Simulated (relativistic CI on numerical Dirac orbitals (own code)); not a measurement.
# What each ingredient does to the levels of Fr⁸⁰⁺

Base calculation: Dirac-Coulomb-Breit CI, separate exchange-only KLI orbitals for each configuration, a model potential for QED, unscaled Slater integrals.

CI space (outside the closed core 1s2): 2s2 2p3, 2s 2p4, 2p5, 2s2 2p2 3s, 2p4 3s, 2s2 2p2 3p, 2p4 3p, 2s2 2p2 3d, 2p4 3d, 2s 2p3 3s, 2s 2p3 3p, 2s 2p3 3d, 2s2 2p2 4s, 2s2 2p2 4p, 2s2 2p2 4d, 2s2 2p2 4f, 2s2 2p 3s2, 2s2 2p 3s 3p, 2s2 2p 3s 3d, 2s2 2p2 5s, 2s2 2p 3p2, 2s2 2p2 5p, 2s 2p3 4s, 2s2 2p2 5d, 2s2 2p2 5f, 2s2 2p2 5g, 2s 2p3 4p, 2s2 2p 3p 3d, 2s 2p3 4d, 2s 2p3 4f, 2s 2p2 3s2, 2s2 2p 3d2, 2s 2p2 3s 3p, 2s 2p2 3s 3d, 2s 2p2 3p2, 2s 2p2 3p 3d. Levels of other configurations are missing.

Variants: (1) Breit term removed. Shifts of the energy above 2s2 2p3 2P°_3/2, in eV, for the lowest level and the first level of each name with at least 55 % of one term (blank where a level changes its place among those of its configuration and J or its character, or is not in the variant):

```tsv
Level	Base	Δ(1)
2s2 2p3 2P°_3/2	0.0	0.0
2s2 2p3 4S°_3/2	2998.8	+34.1
2s2 2p3 2D°_5/2	3021.1	+51.0
2s2 2p3 2P°_1/2	3091.6	+29.2
2s 2p4 4P_5/2	3454.0	+12.7
2s 2p4 2S_1/2	3589.4	-5.4
2s 2p4 4P_3/2	6490.5	+36.2
2s 2p4 2D_5/2	6534.4	+54.5
2s 2p4 2P_1/2	6624.3	+35.5
2s 2p4 2D_3/2	6629.6	+44.8
2p5 2P°_3/2	7132.3	+7.0
2p5 2P°_1/2	10170.8	+41.2
2s2 2p2 3s 4P_3/2	15150.6	+55.4
2s2 2p2 3s 2P_1/2	15163.5	+55.6
2s2 2p2 3s 2D_5/2	15169.6	+70.1
2s2 2p2 3s 2D_3/2	15178.9	+67.7
2s2 2p2 3p 2F°_7/2	16191.8	+73.0
2s2 2p2 3p 2D°_5/2	16229.0	+69.2
2s2 2p2 3d 4D_1/2	16311.4	+54.3
2s2 2p2 3d 2G_7/2	16319.3	+75.6
2s2 2p2 3d 2G_9/2	16528.6	+78.3
2s2 2p2 3d 2F_7/2	16559.4	+80.5
```

At this charge energies of transitions that change n are usually good to better than 1 %, and those within a shell (Δn = 0) to a few per cent.

Ionisation energy from the two ground configurations alone: base 23569.3 eV; Breit term removed 23596.2 eV. The NIST ASD value (theoretical) is 23570 eV.

LS names give the leading component of a level, which can be under half, so a name can repeat, a term be missing and a line seem to break the LS rules.

Time and hardware: of two timed runs behind this, the shorter took 1.1 s of wall time and the longer 2.7 s, on one thread (processor not recorded).
